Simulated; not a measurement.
Excited configurations of neutral actinium: one electron is placed in a higher orbital outside [Rn] 7s2. The ground configuration is [Rn] 6d1 7s2. Method: Dirac Kohn-Sham, PBEsol, spin-unpolarised, spherical densities, finite nucleus; open shells are shared between the two j in proportion to 2j + 1; Fermi nuclear charge, rms radius 5.6697 fm; computed with a radial shooting solver on a logarithmic mesh with Libxc functionals. Excitation = E - E(ground); binding = E(ion) - E, where the ion is the core of charge +1; n* = 1/sqrt(2 binding) in atomic units, and the quantum defect is n - n*.

outer orbital,excitation (eV),binding (eV),n*,quantum defect
6f,4.218,0.926,3.833,2.167
7p,1.384,3.761,1.902,5.098
7d,3.671,1.474,3.038,3.962
7f,4.493,0.652,4.569,2.431

The Delta-SCF ionisation energy is 5.144 eV (NIST Atomic Spectra Database: 5.380 eV, measured). Self-interaction in the functional shifts the binding energies and quantum defects, so they are the method's values and not measured ones. Spin polarisation and multiplet splitting are left out, so open shells lie too high by an amount that depends on their filling. Sharing an open shell by 2j + 1 raises it above the true ground level by a part of the spin-orbit splitting, which enters the differences from NIST.

Beside tabulated values, note that spin-unpolarised runs miss the spin-polarisation part of the exchange energy of open shells.

Timing: 6 timed runs behind this needed 0.19 to 0.3 s of wall time each (median 0.22 s), on one thread (processor not recorded).
